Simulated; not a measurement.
trans-V(H2O)2(ox)2 (C₄H₄O₁₀V). Total charge 0; doublet. Geometry PBE-D4/def2-SVP.

```xyz
19

C    -0.7171    2.7307   -0.2083
C    -1.9776    1.9331    0.3114
C     0.8553   -2.5974    0.4957
C     1.8574   -2.0512   -0.5968
O     1.1377    0.4521    1.7040
O    -0.9396   -0.3443   -1.8528
O     0.3296    1.8905   -0.2866
O    -0.7200    3.9057   -0.4721
O    -3.0287    2.4537    0.5916
O    -1.6782    0.6305    0.3848
O    -0.0194   -1.6345    0.8165
O     0.8999   -3.7146    0.9465
O     2.8150   -2.6604   -1.0000
O     1.4513   -0.8330   -0.9905
V     0.0718    0.0435   -0.0599
H     0.7627    0.0100    2.4922
H     1.2305    1.4075    1.8899
H    -1.8579   -0.6551   -1.7212
H    -0.4725   -0.9668   -2.4445
```

Single mean-field runs in def2-TZVP are fitted with def2-universal-jkfit. Another isomer (doublet) lies 0.25 eV lower at PBE0-D4/def2-TZVP; other spin states weren't run for this one.

(1) Estimate the α-spin orbital energies around the gap (eV) with PBE-D4/def2-SVP, PBE-D4/def2-TZVP, PBE0-D4/def2-SVP, PBE0-D4/def2-TZVP, ωB97X-V/def2-TZVP.

## Answers

(1) 
```tsv
orbital	PBE-D4/def2-SVP	PBE-D4/def2-TZVP	PBE0-D4/def2-SVP	PBE0-D4/def2-TZVP	ωB97X-V/def2-TZVP
HOMO−5	-8.00	-8.25	-9.62	-9.76	-12.19
HOMO−4	-7.46	-7.70	-9.33	-9.46	-11.96
HOMO−3	-7.08	-7.34	-8.91	-9.05	-11.49
HOMO−2	-6.71	-6.98	-8.66	-8.74	-11.39
HOMO−1	-6.34	-6.61	-8.39	-8.53	-10.95
HOMO	-5.61	-5.81	-7.87	-8.02	-10.43
LUMO	-5.05	-5.24	-4.83	-4.80	-2.79
LUMO+1	-4.76	-4.95	-4.58	-4.56	-2.57
LUMO+2	-3.34	-3.60	-2.88	-2.96	-0.98
LUMO+3	-2.82	-3.11	-2.11	-2.23	-0.13
LUMO+4	-2.56	-2.86	-1.66	-1.86	0.52
LUMO+5	-1.98	-2.21	-1.52	-1.63	0.55
β HOMO	-6.33	-6.60	-8.01	-8.15	-10.52
β LUMO	-4.51	-4.71	-4.06	-4.08	-2.17
```

Wall times with 19 atoms in the input: PBE-D4/def2-SVP single point, 2.4 s; PBE0-D4/def2-SVP single point, 2.8 s; PBE0-D4/def2-TZVP single point, 3.5 s; PBE-D4/def2-TZVP single point, 3.6 s; wB97X-V/def2-TZVP single point, 9 s. They ran on one NVIDIA H100 GPU, with 2 threads of AMD EPYC 7R13. Each time covers all that its run computed. The hosts and some GPUs were shared, so the times are rough. The program was a development build.
